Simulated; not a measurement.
Fr LXXI, configuration [Ne] 3s2 3p5. All-electron calculation, non-relativistic Kohn-Sham, LB94 model potential, spin-polarised, spherical densities, point nucleus; open shells are filled with parallel spins first (spin-orbit coupling, left out, can overturn this in heavy ions); relativity is left out, which matters for an element this heavy. Program: a radial shooting solver on a logarithmic mesh with Libxc functionals. Some entries of the table are withheld. Estimate them.

orbital,occ.,eigenvalue (Ry),<r> (bohr),<1/r> (bohr^-1)
1s up,1,-7017.192,0.01737,86.49
1s down,1,-7017.191,0.01737,86.49
2s up,1,(1),0.07208,20.68
2s down,1,(2),0.07208,20.68
2p up,3,-1510.334,0.06080,20.68
2p down,3,-1510.106,0.06081,20.68
3s up,1,-634.1636,0.1699,8.698
3s down,1,-633.5602,0.1699,8.701
3p up,3,-620.6806,0.1598,8.673
3p down,2,-620.1546,0.1598,8.679

Answer. 
(1) 2s up eigenvalue (Ry): -1544.320
(2) 2s down eigenvalue (Ry): -1544.255

Cost: the calculation behind this took 0.15 s of wall time on one thread (processor not recorded).
